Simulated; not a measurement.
Computed with PBE-D3(BJ)/def2-SVP. Isolated molecules, 0 K electronic values unless said otherwise. One relaxed conformer stands for a flexible species; it need not be the lowest.  In the def2 sets, heavy atoms carry core potentials.

Reference species: football cage [(HSn)11(vinylSn)O14(OH)6]2+, six-coordinate site (charge +2, multiplicity 1).

| Property | Result |
|---|---|
| vertical electron affinity (Delta-SCF) | 6.79 eV |
| LUMO | -8.25 eV |

Changed species: football cage [(HSn)11(tert-butylSn)O14(OH)6]2+, six-coordinate site (Y = tert-butyl; the reference has Y = vinyl).

**Question.** Predict the effect on the vertical electron affinity (Delta-SCF) and LUMO.

**Answer.** the vertical electron affinity (Delta-SCF) drops by 0.06 eV, to 6.73 eV; the LUMO goes up by 0.09 eV, to -8.16 eV.
